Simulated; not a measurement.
Reactions of AlH4NO (`[NH2][AlH][OH]`).

Isolated molecules relaxed with PBE0-D4/def2-TZVP; ΔE leaves out vibrations. CBS: MP2 limit from def2 TZ/QZ plus the TZ coupled-cluster correction, frozen cores. Small cases extrapolate CCSD(T) itself. DFT in def2-TZVPP. Open shells (•) are unrestricted, without spin–orbit coupling. def2 core potentials past Kr. For I, In, Se outer-core shells are correlated without core-valence functions, so the limit isn't a true one: a few kJ/mol of doubt a bond, and 10 to 20 or more in all where bonds break to atoms. Scalar relativity is left out up to krypton. One conformer a species, not always the lowest.

```csv
reaction,ωB97X-V (eV),CCSD(T)/CBS(def2) (eV)
`[NH2][AlH][OH]` + HI → `[OH][AlH][I]` + NH₃,-0.66,-0.71
`[NH2][AlH][OH]` + `O[SiH2][SiH3]` → `[NH2][AlH][O][SiH2][SiH3]` + H₂O,-0.27,-0.32
`[NH2][AlH][OH]` + H₂ → `[OH][AlH2]` + NH₃,0.74,0.80
`[NH2][AlH][OH]` + `C#CS` → `[OH][AlH][C]#CS` + NH₃,0.22,0.20
`[NH2][AlH][OH]` + H₂O → `[OH][AlH][OH]` + NH₃,-0.49,-0.47
`[NH2][AlH][OH]` + H• → `[NH2][Al][OH]`• + H₂,-0.73,-0.83
`[NH2][AlH][OH]` → `[NH2][AlH]`• + `[OH]`•,5.75,5.85
`[NH2][AlH][OH]` + `C[CH2][InH][OH]` → `C[CH2][Al]([NH2])[OH]` + `[OH][InH2]`,-0.18,-0.11
`[NH2][AlH][OH]` + H₂Se → `[NH2][AlH][SeH]` + H₂O,0.18,0.11
`[NH2][AlH][OH]` + `O=CO[SiH2][SiH3]` → `[NH2][AlH][O][SiH2][SiH3]` + `O=CO`,-0.30,-0.28
```

Largest T1 diagnostic: 0.017, for `[OH][InH2]`.

Extrapolated directly: `[NH2][AlH][OH]` + H₂ → `[OH][AlH2]` + NH₃; `[NH2][AlH][OH]` + H₂O → `[OH][AlH][OH]` + NH₃.

Wall times of runs on species here (2 to 13 atoms): PBE0-D4/def2-TZVPP single point (22 runs), 0.05 to 4.5 s each; wB97X-V/def2-TZVPP single point (22 runs), 0.15 to 12 s each; PBE0-D4/def2-TZVP relaxation (22 runs), 0.15 to 71 s each; PBE0-D4/def2-TZVP vibrational analysis (21 runs), 0.15 s to 2.7 min each. They ran on 2 to 4 threads of various AMD EPYC, Arm Neoverse and Intel Xeon processors (where recorded). Some hosts were shared, and the program was a development build.
